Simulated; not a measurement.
Input:

Input:
```yaml
crystal:
  periodic: [false, false, false]
  atoms:
    - {symbol: N, position_ang: [-1.08372836, 0.34847019, 0.21841752]}
    - {symbol: C, position_ang: [0.04922519, -0.30284415, 0.14440779]}
    - {symbol: O, position_ang: [1.12873348, -0.05183555, -0.39476997]}
    - {symbol: H, position_ang: [-1.73912049, -0.20754205, 0.76279038]}
basis:
  gaussian:
    orbitals: cc-pVQZ
hamiltonian:
  xc: pbe
total_charge: -1
magnetization: {spin_polarized: true, initial_magnetization: 1}
correlation: {method: rpa, electrons: outside_noble_gas}
```

Problem. Predict the final energy.

Solution. -168.73889 Eh (RPA@PBE/cc-pVQZ). The basis has 195 functions.
